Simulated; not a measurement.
`BN([SiH3])C=C`. Total charge 0; spin multiplicity 1.

```json
{"atom": "B1", "x (Å)": "1.803", "y (Å)": "-0.031", "z (Å)": "-0.722"}
{"atom": "N2", "x (Å)": "0.494", "y (Å)": "-0.019", "z (Å)": "-0.205"}
{"atom": "Si3", "x (Å)": "-0.666", "y (Å)": "-1.277", "z (Å)": "-0.641"}
{"atom": "C4", "x (Å)": "0.091", "y (Å)": "1.002", "z (Å)": "0.670"}
{"atom": "C5", "x (Å)": "-1.109", "y (Å)": "1.129", "z (Å)": "1.226"}
{"atom": "H6", "x (Å)": "2.558", "y (Å)": "0.842", "z (Å)": "-0.400"}
{"atom": "H7", "x (Å)": "2.132", "y (Å)": "-0.905", "z (Å)": "-1.466"}
{"atom": "H8", "x (Å)": "-1.118", "y (Å)": "-1.988", "z (Å)": "0.581"}
{"atom": "H9", "x (Å)": "0.019", "y (Å)": "-2.207", "z (Å)": "-1.562"}
{"atom": "H10", "x (Å)": "-1.848", "y (Å)": "-0.664", "z (Å)": "-1.299"}
{"atom": "H11", "x (Å)": "0.874", "y (Å)": "1.726", "z (Å)": "0.877"}
{"atom": "H12", "x (Å)": "-1.921", "y (Å)": "0.433", "z (Å)": "1.051"}
{"atom": "H13", "x (Å)": "-1.309", "y (Å)": "1.960", "z (Å)": "1.889"}
```

(1) List the harmonic frequencies (cm⁻¹, unscaled) at PBE0-D4/def2-TZVP. (An estimate is asked.)

(2) Is this a minimum?

(3) Give the ideal-gas thermochemistry at 298.15 K and 1 bar (rigid rotor, harmonic oscillator; point group Cs, symmetry number 1).

(4) Rotational constants (cm⁻¹)?

## Answers

(1) The program gave: 126, 168, 224, 261, 347, 477, 510, 660, 688, 699, 749, 881, 898, 941, 941, 959, 1005, 1018, 1022, 1200, 1256, 1345, 1377, 1451, 1707, 2233, 2234, 2277, 2579, 2669, 3171, 3182, 3264.

(2) Yes, all 33 modes are real.

(3) Zero-point energy 254.3 kJ/mol; H(298) − E = 274.7 kJ/mol; entropy 332.8 J/(mol·K), of which translation 164.3, rotation 110.5, vibration 58.0; G(298) − E = 175.5 kJ/mol.

(4) 0.1722, 0.1246, 0.07416.

Wall-clock times of runs on this molecule (13 atoms): PBE0-D4/def2-TZVP relaxation, 19 s; PBE0-D4/def2-TZVP vibrational analysis, 81 s. They ran on one NVIDIA H100 GPU, with 2 threads of AMD EPYC 7R13. The hosts and some GPUs were shared with other jobs. The program was a development build.
